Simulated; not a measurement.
Reactions of C4H5N (`C=C=CN=C`).

Calculated with an electronic-structure code (gas phase, PBE0-D4/def2-TZVP geometries, no zero-point term in ΔE). CCSD(T)/CBS adds triple-zeta CCSD(T) − MP2 to the extrapolated MP2 energy (def2 sets, frozen cores). This one scheme is used for every species, atoms too. No spin–orbit coupling; open shells (•) take unrestricted orbitals. Spin–orbit coupling would lower the free atoms: a little for C. One conformer a species, not always the lowest.

```json
{"reaction": "`C=C=CN=C` → `N#CC1CC1`", "CCSD(T)/CBS(def2) (eV)": "-1.44"}
{"reaction": "`C=C=CN=C` → `CC=C=C=N`", "CCSD(T)/CBS(def2) (eV)": "-0.09"}
{"reaction": "`C=C=CN=C` → `c1cc[nH]c1`", "CCSD(T)/CBS(def2) (eV)": "-2.32"}
{"reaction": "`C=C=CN=C` + H₂S → `C=C=CS` + `C=N`", "CCSD(T)/CBS(def2) (eV)": "?"}
{"reaction": "`C=C=CN=C` → 4 C• + 5 H• + N•", "CCSD(T)/CBS(def2) (eV)": "44.04"}
{"reaction": "`C=C=CN=C` → `C=CCC#N`", "CCSD(T)/CBS(def2) (eV)": "?"}
{"reaction": "`C=C=CN=C` + `BN` → `BNC=C=C` + `C=N`", "CCSD(T)/CBS(def2) (eV)": "?"}
{"reaction": "`C=C=CN=C` → `C=NC#CC`", "CCSD(T)/CBS(def2) (eV)": "0.02"}
{"reaction": "`C=C=CN=C` → `C=CN1C=C1`", "CCSD(T)/CBS(def2) (eV)": "1.86"}
{"reaction": "`C=C=CN=C` → `C/C=C\\C#N`", "CCSD(T)/CBS(def2) (eV)": "-1.84"}
```

Problem. Fill in the missing values. (Estimate.)

Solution. The program gave: `C=C=CN=C` + H₂S → `C=C=CS` + `C=N`: +0.06 eV; `C=C=CN=C` → `C=CCC#N`: -1.67 eV; `C=C=CN=C` + `BN` → `BNC=C=C` + `C=N`: +0.13 eV.

Largest T1 diagnostic: 0.015, for `CC=C=C=N`.

Wall times of runs on species here (3 to 11 atoms): PBE0-D4/def2-TZVP relaxation (13 runs), 0.6 to 80 s each; PBE0-D4/def2-TZVP vibrational analysis (12 runs), 2.9 s to 6.1 min each. They ran on 2 to 4 threads of various AMD EPYC, Arm Neoverse and Intel Xeon processors (where recorded). Some hosts were shared, and the program was a development build.
